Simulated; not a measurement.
`O[Si](F)([SiH3])I`. Total charge 0; spin multiplicity 1. I: def2 effective core potential.

```xyz
9

O     0.365    1.772    0.717
Si   -0.570    0.598    0.092
F    -1.400    1.165   -1.148
Si    0.770   -1.195   -0.559
I    -2.248   -0.103    1.730
H    -0.040    2.477    1.228
H     1.441   -1.736    0.650
H    -0.102   -2.233   -1.162
H     1.783   -0.745   -1.548
```

Q: List the harmonic frequencies (cm⁻¹, unscaled) at PBE0-D4/def2-TZVP. (Best estimate.)

A: Computed: 83, 95, 136, 173, 203, 251, 272, 366, 479, 522, 531, 798, 846, 894, 930, 933, 965, 2227, 2244, 2248, 3901.

Q: Is this a minimum?

A: Yes, all 21 modes are real.

Q: Give the ideal-gas thermochemistry at 298.15 K and 1 bar (rigid rotor, harmonic oscillator; point group C1, symmetry number 1).

A: Zero-point energy 114.2 kJ/mol; H(298) − E = 138.9 kJ/mol; entropy 392.1 J/(mol·K), of which translation 176.2, rotation 124.0, vibration 91.8; G(298) − E = 22.0 kJ/mol. Modes under 100 cm⁻¹ are hindered rotations or soft bends, so the harmonic entropy is rough.

Wall times of runs on this molecule (9 atoms): PBE0-D4/def2-TZVP relaxation, 60 s; PBE0-D4/def2-TZVP vibrational analysis, 3.4 min. They ran on 4 threads of Arm Neoverse V1. The hosts were shared with other jobs. The program was a development build.
